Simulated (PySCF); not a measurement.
Species: C5H6O2S2.
Cartesian coordinates in Å at the GFN2-xTB level; atoms count from 1:
```
atom  x, y, z in Å
C1    -2.1060    0.6652    0.2783
S2    -1.2249   -0.7865   -0.3671
O3    -1.5916   -1.9316    0.4185
O4    -1.4131   -0.8402   -1.7896
C5     0.4796   -0.3928   -0.0280
C6     1.2626    0.4544   -0.8438
C7     2.5165    0.6140   -0.3509
S8     2.7546   -0.2697    1.1076
C9     1.1461   -0.8592    1.0581
H10   -3.1646    0.5105    0.1112
H11   -1.8941    0.7409    1.3369
H12   -1.7600    1.5386   -0.2589
H13    0.8947    0.8927   -1.7524
H14    3.3225    1.1945   -0.7531
H15    0.7733   -1.5228    1.8114
```

Probes without a nucleus sit at each ring's centroid and 1 Å off its mean plane on both sides; NICS is minus the shielding there, NICSzz its component along the normal. Level: GIAO PBE0/pcSseg-1 (PySCF, non-relativistic, gas phase) on the GFN2-xTB geometry, one conformer.

Ring bond lengths (Å), with Mayer bond orders in brackets: C5–C6 1.413 (1.21), C6–C7 1.357 (1.58), C7–S8 1.722 (1.18), S8–C9 1.714 (1.21), C9–C5 1.357 (1.53).

What do the NICS probes read (ppm)?

```tsv
ring	type	NICS(0)	NICS(1), two faces	NICS(1)zz, two faces	rms pucker (Å)	centre to ring atoms, mean (Å)
C5–C6–C7–S8–C9	5-membered ring with S; formal bonds all aromatic	-13.2	-11.6 / -11.5	-27.0 / -26.4	0.00	1.28
```

What do they say, and how far can they be read as aromaticity?

- C5–C6–C7–S8–C9: mean NICS(1)zz -26.7 ppm, shielded. The ring is flat and has no four-coordinate atom; by the NICS criterion it is aromatic.

How equal are the bonds by HOMA? HOMA = 1 − mean of α(R − Ropt)² over the ring bonds, with Krygowski's 1993 parameters (CC: Ropt 1.388 Å, α 257.7 Å⁻²; CS: Ropt 1.677 Å, α 94.09 Å⁻²).

- C5–C6–C7–S8–C9: HOMA 0.80; the largest term is that of C6–C7, α(R − Ropt)² = 0.25. The geometric and the magnetic index point the same way.

Give the inner angles of the rings and the Hirshfeld charges of the ring atoms.

- C5–C6–C7–S8–C9: C5 113.3° (-0.056 e), C6 111.9° (-0.068 e), C7 112.0° (-0.074 e), S8 91.3° (+0.140 e), C9 111.5° (-0.069 e); sum 540.0° against 540° for a flat convex ring.

What are the shieldings of the ring atoms and their hydrogens in the same run (means over atoms taken as equivalent)?

| atoms | environment | σ isotropic (ppm) |
| --- | --- | --- |
| C5 | substituted aromatic carbon | 36.7 |
| C6 | aromatic CH carbon | 55.9 |
| C7 | aromatic CH next to a ring sulfur | 51.0 |
| S8 | thiophene-type sulfur | 261.3 |
| C9 | aromatic CH next to a ring sulfur | 46.9 |
| H13 | aromatic hydrogen | 24.29 |
| H14 | aromatic hydrogen | 24.41 |
| H15 | aromatic hydrogen | 23.95 |

Hardware: one thread of an x86-64 server, shared host. Cost: 37 s wall. This is the whole shielding run at PBE0/pcSseg-1, SCF included.
